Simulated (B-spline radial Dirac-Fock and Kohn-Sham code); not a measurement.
## Dipole and non-dipole photoemission parameters of Pa 5p3/2

System: the Pa atom, configuration 1s2 2s2 2p6 3s2 3p6 3d10 4s2 4p6 4d10 4f14 5s2 5p6 5d10 5f2 6s2 6p6 6d1 7s2; threshold 187.0 eV (tabulated edge). Calculated with a B-spline atomic structure program, using Dirac-Hartree-Slater photoionisation with a Latter tail; cross sections with all multipoles, angular parameters from the dipole term and its interference with E2.

| hν (eV) | σ (kb) | β | γ | δ |
| --- | --- | --- | --- | --- |
| 200 | 334 | -0.234 | -0.042 | 0.047 |
| 280 | ? | ? | ? | ? |
| 331 | 181 | -0.277 | -0.109 | 0.048 |
| 348 | 173 | -0.203 | -0.110 | 0.053 |
| 430 | 140 | 0.124 | -0.043 | 0.061 |
| 451 | 133 | 0.195 | -0.018 | 0.061 |
| 561 | 106 | 0.498 | 0.108 | 0.054 |
| 760 | 73.6 | 0.841 | 0.265 | 0.036 |
| 800 | 68.8 | 0.890 | 0.284 | 0.033 |
| 923 | 56.9 | 1.016 | 0.323 | 0.024 |
| 946 | 55.0 | 1.036 | 0.327 | 0.022 |
| 1300 | 35.4 | 1.260 | 0.333 | 0.007 |
| 1500 | 28.6 | 1.342 | 0.307 | 0.002 |
| 1730 | 22.9 | 1.415 | 0.265 | -0.002 |
| 2000 | 18.1 | 1.480 | 0.211 | -0.004 |
| 5750 | 2.66 | 1.748 | -0.028 | 0.011 |
| 7920 | 1.37 | 1.773 | 0.129 | 0.019 |
| 9251.7 | 0.976 | 1.778 | 0.264 | 0.023 |
| 9490 | 0.922 | 1.778 | 0.289 | 0.024 |
| 12000 | 0.541 | 1.774 | 0.570 | 0.030 |
| 15000 | 0.319 | 1.759 | 0.908 | 0.036 |

Q: Give the values at 280 eV.

A: σ = 215 kb, β = -0.483, γ = -0.027, δ = 0.021.
